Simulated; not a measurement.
Program: an electronic-structure code. Geometries: PBE0-D4/def2-TZVP. ΔE: electronic, gas phase. CBS: MP2 limit from def2 TZ/QZ plus the TZ coupled-cluster correction, frozen cores. This one scheme is used for every species. DFT in def2-TZVPP. B3LYP here is the variant with VWN-RPA as its local correlation; programs differ in this. One conformer a species, not always the lowest.

Reaction (substitution at a C–C bond): `FCC1(F)CC1` + `N[SiH2][SiH3]` → `FCN[SiH2][SiH3]` + `FC1CC1`

`FCC1(F)CC1`:

Z-matrix (Å, degrees):
```
C
C 1 1.501
F 1 1.378 2 109.9
H 1 1.094 2 110.2 3 -119.6
H 1 1.094 2 110.2 3 119.5
C 2 1.480 1 122.7 3 -37.4
F 2 1.370 1 109.0 3 -180.0
C 2 1.480 1 122.7 3 37.4
H 6 1.082 2 116.5 1 -140.1
H 6 1.083 2 118.0 1 4.5
H 8 1.083 2 118.0 1 -4.5
H 8 1.082 2 116.5 1 140.1
```

`N[SiH2][SiH3]`:

Z-matrix (Å, degrees):
```
Si
Si 1 2.341
N 1 1.724 2 108.6
H 1 1.497 2 108.1 3 -126.1
H 1 1.488 2 110.7 3 117.7
H 2 1.489 1 110.3 3 173.7
H 2 1.491 1 110.1 3 54.6
H 2 1.488 1 111.4 3 -65.4
H 3 1.008 1 119.6 2 167.4
H 3 1.007 1 119.6 2 -50.6
```

`FCN[SiH2][SiH3]`:

Cartesian coordinates in Å:
```
F -1.697 -0.840 -1.104
C -1.438 -1.337 0.185
N -0.075 -1.297 0.517
Si 0.752 0.195 0.872
Si 0.896 1.684 -0.937
H -1.822 -2.359 0.195
H -2.015 -0.710 0.870
H 0.466 -2.031 0.084
H 2.116 -0.186 1.328
H 0.012 0.846 1.989
H 1.754 2.848 -0.575
H -0.452 2.186 -1.313
H 1.503 1.001 -2.113
```

`FC1CC1`:

Cartesian coordinates in Å:
```
F 1.437 -1.088 0.643
C 0.810 0.017 0.142
C -0.571 0.291 0.606
C -0.314 -0.201 -0.800
H 1.508 0.830 -0.015
H -0.995 -0.422 1.301
H -0.870 1.320 0.762
H -0.573 -1.231 -1.009
H -0.433 0.483 -1.631
```

```tsv
level	ΔE (kJ/mol)	difference from CCSD(T)/CBS
r2SCAN-D4	11.6	-4.0
PBE0-D4	10.1	-5.5
B3LYP-D4	8.0	-7.6
ωB97X-V	11.9	-3.7
ωB97M-V	13.4	-2.2
PBE0	10.6	-5.0
B3LYP	8.5	-7.1
SCS-MP2/def2-TZVPP	13.8	-1.8
CCSD(T)/def2-TZVPP	14.4	-1.2
HF/CBS(def2)	14.3	-1.3
CCSD(T)/CBS	15.6	0
```

Largest T1 diagnostic among the species: 0.012.

From PBE to PBE0 (25 % exact exchange), in def2-TZVPP and without D4, ΔE moves by +4.0 kJ/mol.

CCSD(T)/CBS has its own doubt, a few kJ/mol and more with outer-core shells, so smaller differences from it don't rank the levels.

Wall times of runs on species here (9 to 13 atoms): PBE0-D4/def2-TZVPP single point (4 runs), 2.4 to 7.5 s each on 2 to 4 threads; r2SCAN-D4/def2-TZVPP single point (4 runs), 4 to 12 s each on 2 to 4 threads; wB97X-V/def2-TZVPP single point (4 runs), 6.5 to 15 s each on 2 to 4 threads; wB97M-V/def2-TZVPP single point (4 runs), 9 to 19 s each on 2 to 4 threads; PBE0-D4/def2-TZVP relaxation (4 runs), 18 to 89 s each on 2 to 4 threads; CCSD(T)/def2-TZVPP single point (4 runs), 6.5 s to 5.8 min each on 2 to 4 threads, plus one NVIDIA H100 GPU for one of the runs. They ran on Arm Neoverse V1 or Arm Neoverse V2 (where recorded). Some hosts and some GPUs were shared, and the program was a development build.
